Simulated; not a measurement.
Fm5+, configuration [Rn] 5f9.

Calculated with a radial shooting solver on a logarithmic mesh with Libxc functionals: non-relativistic Kohn-Sham, PBE, spin-polarised, spherical densities, point nucleus; open shells are filled with parallel spins first (spin-orbit coupling, left out, can overturn this in heavy ions); relativity is left out, which matters for an element this heavy.

Energy parts (hartree):
| part | energy |
|---|---|
| total | -31281.4704 |
| kinetic | 31275.8208 |
| electron-nucleus | -74000.4826 |
| Hartree | 11940.4270 |
| exchange-correlation | -497.2356 |

Orbitals (lengths in bohr, moments of r in powers of bohr):
orbital  occ.  eigenvalue (hartree)      <r>
1s up       1             -4392.305  0.01511
1s down     1             -4392.305  0.01511
2s up       1             -776.7745  0.06305
2s down     1             -776.7711  0.06305
2p up       3             -753.7582  0.05311
2p down     3             -753.7562  0.05311
3s up       1             -202.9154   0.1560
3s down     1             -202.8731   0.1560
3p up       3             -191.4450   0.1476
3p down     3             -191.4061   0.1476
3d up       5             -170.0096   0.1274
3d down     5             -169.9808   0.1274
4s up       1             -55.13743   0.3278
4s down     1             -55.12174   0.3278
4p up       3             -49.68249   0.3258
4p down     3             -49.66570   0.3258
4d up       5             -39.46923   0.3191
4d down     5             -39.44905   0.3190
4f up       7             -25.19576   0.3003
4f down     7             -25.16365   0.3002
5s up       1             -13.99251   0.6599
5s down     1             -13.86438   0.6590
5p up       3             -11.75818   0.6821
5p down     3             -11.62676   0.6811
5d up       5              -7.77805   0.7394
5d down     5              -7.64163   0.7388
5f up       7              -2.99501   0.9321
5f down     2              -2.86475   0.9406
6s up       1              -3.60289    1.411
6s down     1              -3.53275    1.425
6p up       3              -2.91314    1.537
6p down     3              -2.85685    1.555

The highest occupied level is 6p down at -77.739 eV. The spin density at the nucleus is -0.171 e/bohr^3 (1s 0.004, 2s -0.500, 3s -1.024, 4s -0.147, 5s -3.064, 6s 4.560). The electron density at the nucleus is 7.239e+05 e/bohr^3. For comparison, the ionisation energy in NIST's Atomic Spectra Database is 74 eV (theoretical). In exact Kohn-Sham theory the highest level is minus the ionisation energy, but local and semilocal functionals leave it too shallow, through self-interaction and a potential that decays too fast; potentials with the right tail come closer. Summed over all electrons, <r^2> = 43.91 bohr^2, which gives a Langevin (diamagnetic) susceptibility term of -34.8 x 10^-6 cm^3/mol. The density falls to 0.001 e/bohr^3 at r = 3.13 bohr.

Cost: the run behind this needed 0.28 s on one thread (processor not recorded).
